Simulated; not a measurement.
Input:

Input:
```yaml
crystal:
  periodic: [false, false, false]
  atoms:
    - {symbol: N, position_ang: [-0.02699966, 0.15274597, -1.17841921]}
    - {symbol: N, position_ang: [0.06098592, -0.33245251, -0.09505232]}
    - {symbol: O, position_ang: [-0.02973799, 0.15724322, 1.11428760]}
basis:
  gaussian:
    orbitals: def2-TZVPD
hamiltonian:
  xc: {name: r2SCANh}
total_charge: -1
magnetization: {spin_polarized: true, initial_magnetization: 1}
output: {forces: true}
```

Task: What final total energy does it print?

Result: -184.63243 Eh (r2SCANh/def2-TZVPD). The basis has 114 functions.
